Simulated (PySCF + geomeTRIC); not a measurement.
Calculation: r2SCAN-D4/def2-TZVP in PySCF + geomeTRIC. In this run the bonds changed from the drawn structure O=C1BB1. fastk is a local helper that only speeds up exchange builds. No frequencies were computed at this level; a stability line speaks of the orbitals, not of the geometry.

```python
import json, numpy as np
from pyscf import gto, dft
from fastk import lowrank_exchange
atoms = """
O     -0.526577     1.807692     0.002385
C      0.085968     0.800617    -0.020847
B     -0.621138    -0.756511     0.057213
B      0.844593    -0.440346    -0.049634
H     -1.773283    -0.853175     0.137750
H      1.990435    -0.558278    -0.126868
"""
def scf(charge, spin, dm0=None):
    mol = gto.M(atom=atoms, basis='def2-tzvp', ecp={}, charge=charge, spin=spin, verbose=3, max_memory=3780)
    mf = dft.KS(mol, xc='r2scan').density_fit(auxbasis="def2-universal-jkfit")
    mf.disp = 'd4'
    mf.grids.level = 4
    mf.conv_tol = 1e-8
    mf.max_cycle = 60
    mf.kernel(dm0)
    if not mf.converged:
        mf = mf.newton().run(mf.mo_coeff, mf.mo_occ).undo_soscf()
    return mf
mf = scf(0, 0)
from pyscf.geomopt.geometric_solver import kernel as optimize
path = []
done, mol = optimize(mf, maxsteps=80, assert_convergence=False, callback=lambda env: path.append((env["energy"], bool(env["g_scanner"].converged))))
res = dict(converged=bool(done and path[-1][1]), energy=path[-1][0], path=[e for e, c in path], xyz=mol.atom_coords(unit="Angstrom").tolist(), nao=mol.nao)
json.dump(res, open("result.json", "w"))
```

Output:

```
converged SCF energy = -164.108694283816
Geometry optimization cycle 1
converged SCF energy = -164.108694277801
cycle 1: E = -164.108694278  dE = -164.109  norm(grad) = 0.0579101
Geometry optimization cycle 2
converged SCF energy = -164.112357699867
cycle 2: E = -164.1123577  dE = -0.00366342  norm(grad) = 0.0310091
Geometry optimization cycle 3
converged SCF energy = -164.114770091364
cycle 3: E = -164.114770091  dE = -0.00241239  norm(grad) = 0.0132514
Geometry optimization cycle 4
converged SCF energy = -164.115611109444
cycle 4: E = -164.115611109  dE = -0.000841018  norm(grad) = 0.00829708
Geometry optimization cycle 5
converged SCF energy = -164.116109744171
cycle 5: E = -164.116109744  dE = -0.000498635  norm(grad) = 0.00437085
Geometry optimization cycle 6
converged SCF energy = -164.116351169906
cycle 6: E = -164.11635117  dE = -0.000241426  norm(grad) = 0.00388472
Geometry optimization cycle 7
converged SCF energy = -164.116499157274
cycle 7: E = -164.116499157  dE = -0.000147987  norm(grad) = 0.00447111
Geometry optimization cycle 8
converged SCF energy = -164.11661602569
cycle 8: E = -164.116616026  dE = -0.000116868  norm(grad) = 0.00443582
Geometry optimization cycle 9
converged SCF energy = -164.116706391694
cycle 9: E = -164.116706392  dE = -9.0366e-05  norm(grad) = 0.00344661
Geometry optimization cycle 10
converged SCF energy = -164.116740435189
cycle 10: E = -164.116740435  dE = -3.40435e-05  norm(grad) = 0.0020143
Geometry optimization cycle 11
converged SCF energy = -164.116751235808
cycle 11: E = -164.116751236  dE = -1.08006e-05  norm(grad) = 0.00126311
Geometry optimization cycle 12
converged SCF energy = -164.11676377808
cycle 12: E = -164.116763778  dE = -1.25423e-05  norm(grad) = 0.00118743
Geometry optimization cycle 13
converged SCF energy = -164.11676829845
cycle 13: E = -164.116768298  dE = -4.52037e-06  norm(grad) = 0.000721272
Geometry optimization cycle 14
converged SCF energy = -164.116768915089
cycle 14: E = -164.116768915  dE = -6.16639e-07  norm(grad) = 0.000523812
Geometry optimization cycle 15
converged SCF energy = -164.116768461647
cycle 15: E = -164.116768462  dE = 4.53442e-07  norm(grad) = 0.000763251
Geometry optimization cycle 16
converged SCF energy = -164.116769217865
cycle 16: E = -164.116769218  dE = -7.56218e-07  norm(grad) = 0.000574837
<class 'geometric.internal.Distance'> : 6
<class 'geometric.internal.Angle'> : 3
<class 'geometric.internal.LinearAngle'> : 6
<class 'geometric.internal.OutOfPlane'> : 3
<class 'geometric.internal.Dihedral'> : 4
<class 'geometric.internal.TranslationX'> : 1
<class 'geometric.internal.TranslationY'> : 1
<class 'geometric.internal.TranslationZ'> : 1
<class 'geometric.internal.RotationA'> : 1
<class 'geometric.internal.RotationB'> : 1
<class 'geometric.internal.RotationC'> : 1
Step    0 : Gradient = 2.364e-02/4.049e-02 (rms/max) Energy = -164.1086942778
Step    1 : Displace = 2.580e-02/3.840e-02 (rms/max) Trust = 1.000e-01 (=) Grad = 1.266e-02/2.390e-02 (rms/max) E (change) = -164.1123576999 (-3.663e-03) Quality = 1.469
Step    2 : Displace = 3.929e-02/5.980e-02 (rms/max) Trust = 1.414e-01 (+) Grad = 5.410e-03/8.750e-03 (rms/max) E (change) = -164.1147700914 (-2.412e-03) Quality = 1.307
Step    3 : Displace = 3.813e-02/5.035e-02 (rms/max) Trust = 2.000e-01 (+) Grad = 3.387e-03/5.605e-03 (rms/max) E (change) = -164.1156111094 (-8.410e-04) Quality = 1.425
Step    4 : Displace = 4.836e-02/6.979e-02 (rms/max) Trust = 2.828e-01 (+) Grad = 1.784e-03/2.191e-03 (rms/max) E (change) = -164.1161097442 (-4.986e-04) Quality = 1.367
Step    5 : Displace = 4.674e-02/7.176e-02 (rms/max) Trust = 3.000e-01 (+) Grad = 1.586e-03/2.641e-03 (rms/max) E (change) = -164.1163511699 (-2.414e-04) Quality = 1.364
Step    6 : Displace = 4.714e-02/7.525e-02 (rms/max) Trust = 3.000e-01 (=) Grad = 1.825e-03/2.925e-03 (rms/max) E (change) = -164.1164991573 (-1.480e-04) Quality = 1.339
Step    7 : Displace = 5.302e-02/8.583e-02 (rms/max) Trust = 3.000e-01 (=) Grad = 1.811e-03/3.254e-03 (rms/max) E (change) = -164.1166160257 (-1.169e-04) Quality = 1.292
Step    8 : Displace = 6.550e-02/1.046e-01 (rms/max) Trust = 3.000e-01 (=) Grad = 1.407e-03/2.543e-03 (rms/max) E (change) = -164.1167063917 (-9.037e-05) Quality = 1.137
Step    9 : Displace = 5.632e-02/8.730e-02 (rms/max) Trust = 3.000e-01 (=) Grad = 8.223e-04/1.284e-03 (rms/max) E (change) = -164.1167404352 (-3.404e-05) Quality = 0.799
Step   10 : Displace = 1.590e-02/2.372e-02 (rms/max) Trust = 3.000e-01 (=) Grad = 5.157e-04/8.866e-04 (rms/max) E (change) = -164.1167512358 (-1.080e-05) Quality = 0.882
Step   11 : Displace = 6.494e-03/1.024e-02 (rms/max) Trust = 3.000e-01 (=) Grad = 4.848e-04/6.899e-04 (rms/max) E (change) = -164.1167637781 (-1.254e-05) Quality = 0.945
Step   12 : Displace = 5.326e-03/8.588e-03 (rms/max) Trust = 3.000e-01 (=) Grad = 2.945e-04/5.497e-04 (rms/max) E (change) = -164.1167682984 (-4.520e-06) Quality = 0.982
Step   13 : Displace = 2.737e-03/4.592e-03 (rms/max) Trust = 3.000e-01 (=) Grad = 2.138e-04/3.008e-04 (rms/max) E (change) = -164.1167689151 (-6.166e-07) Quality = 0.247
Step   14 : Displace = 1.310e-03/2.163e-03 (rms/max) Trust = 1.368e-03 (-) Grad = 3.116e-04/4.367e-04 (rms/max) E (change) = -164.1167684616 (+4.534e-07) Quality = -0.132
Step   15 : Displace = 6.247e-04/9.598e-04 (rms/max) Trust = 6.548e-04 (-) Grad = 2.347e-04/3.422e-04 (rms/max) E (change) = -164.1167692179 (-7.562e-07) Quality = 0.578
Converged! =D
```

Cost: roughly 8 core-minutes.
